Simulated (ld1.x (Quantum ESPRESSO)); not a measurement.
## Pseudopotential generation for Md (Z = 101): TM, PBE, fully relativistic.

- Element: Md (Z = 101)
- Generator: ld1.x (Quantum ESPRESSO) 7.5
- Type: norm-conserving Troullier–Martins (Kleinman–Bylander form)
- Functional: PBE
- Relativity: fully relativistic
- Frozen core: [Xe] 4f14 5d10
- Valence charge: 23
- Reference configuration: 5f13 6s2 6p6 6d0 7s2 7p0
- Partial waves: 6s (bound): rc 1.75 bohr; 6p (bound): rc 1.55 bohr; 5f (bound): rc 1.15 bohr; 6d (bound, empty): rc 4.10 bohr
- Local potential: the d channel
- Core correction: none

Open shells are filled in proportion to 2j + 1 (rel_dist='average').

Occupied shells without a wave of their own: 7s. They enter only through the test configuration that unscreens the potential.

All-electron outer shells of the reference configuration (PBE, scalar-relativistic, ld1.x):

```json
{"shell": "5p", "level (eV)": "-292.17", "outermost node (bohr)": "0.35", "outermost maximum (bohr)": "0.60"}
{"shell": "5d", "level (eV)": "-141.50", "outermost node (bohr)": "0.37", "outermost maximum (bohr)": "0.67"}
{"shell": "6s", "level (eV)": "-62.01", "outermost node (bohr)": "0.65", "outermost maximum (bohr)": "1.12"}
{"shell": "6p", "level (eV)": "-25.26", "outermost node (bohr)": "0.75", "outermost maximum (bohr)": "1.38"}
{"shell": "5f", "level (eV)": "-5.39", "outermost node (bohr)": "0.36", "outermost maximum (bohr)": "0.81"}
{"shell": "7s", "level (eV)": "-4.09", "outermost node (bohr)": "1.47", "outermost maximum (bohr)": "3.15"}
{"shell": "7p", "level (eV)": "-0.81", "outermost node (bohr)": "1.97", "outermost maximum (bohr)": "5.07"}
{"shell": "6d", "level (eV)": "-0.37", "outermost node (bohr)": "0.89", "outermost maximum (bohr)": "2.48"}
```

Question: Does this generation succeed?

Answer: No. ld1.x (Quantum ESPRESSO) 7.5 stopped with "run_pseudo: Errors in PS-KS equation": the pseudo-atom solver did not find the valence states with the expected number of nodes, which is the usual sign of a ghost state. Before that it printed "Warning: n=4, l=3 expected 0 nodes, found 1".

Run time: the run behind this lasted 1.4 s of wall time on one thread (processor not recorded).
